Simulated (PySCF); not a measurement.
# Calibrating a computed deprotonation enthalpy (ΔH)

Level of theory: ωB97X-D3(BJ)/ma-def2-TZVP single points in PySCF, grid level 2; every species was optimised with PBE0-D3(BJ)/ma-def2-SVP. The prefix ma- adds one diffuse s and one diffuse p function on all atoms but H. Zero-point and thermal terms (298.15 K, 1 bar) come from unscaled PBE0-D3(BJ)/ma-def2-SVP harmonic frequencies, with soft modes damped to free rotors in the entropy.

```json
{"molecule": "`O=S(=O)(O)C(F)(F)F` (CHF3O3S)", "computed / kJ/mol": "1258", "measured / kJ/mol": "1278"}
{"molecule": "acetylene, `C#C` (C2H2)", "computed / kJ/mol": "1585", "measured / kJ/mol": "1580"}
{"molecule": "1-pentyne, `C#CCCC` (C5H8)", "computed / kJ/mol": "1604", "measured / kJ/mol": "1589"}
{"molecule": "propyne, `C#CC` (C3H4)", "computed / kJ/mol": "1610", "measured / kJ/mol": "?"}
{"molecule": "1,2-butadiene, `C=C=CC` (C4H6)", "computed / kJ/mol": "1628", "measured / kJ/mol": "1608"}
{"molecule": "isoprene, `C=CC(=C)C` (C5H8)", "computed / kJ/mol": "1643", "measured / kJ/mol": "1613"}
{"molecule": "ethylene, `C=C` (C2H4)", "computed / kJ/mol": "1718", "measured / kJ/mol": "1704"}
{"molecule": "cyclobutane, `C1CCC1` (C4H8)", "computed / kJ/mol": "1753", "measured / kJ/mol": "1752"}
```

Q: Fit a straight line to the complete rows and predict the measured value of `C#CC` (C3H4).

A: measured = 98.3 + 0.9327·computed (7 points, rms 11 kJ/mol, correlation 0.997). At 1610 this gives 1600 kJ/mol; the measured value is 1594 kJ/mol, so the fit is off by 6.

Measured values: NIST Chemistry WebBook, evaluated or the median of agreeing entries.

isoprene: the gap is larger than usual, and may come from another state, site, conformer or species, from the functional or basis, or from an outlying measurement.

(propyne) Run with `OMP_NUM_THREADS=1 python redox_run.py task.json out` on 1 thread of Intel Xeon Platinum 8375C @ 2.90GHz, a shared host. Structures, frequencies and single points: 2.1 min of wall time.
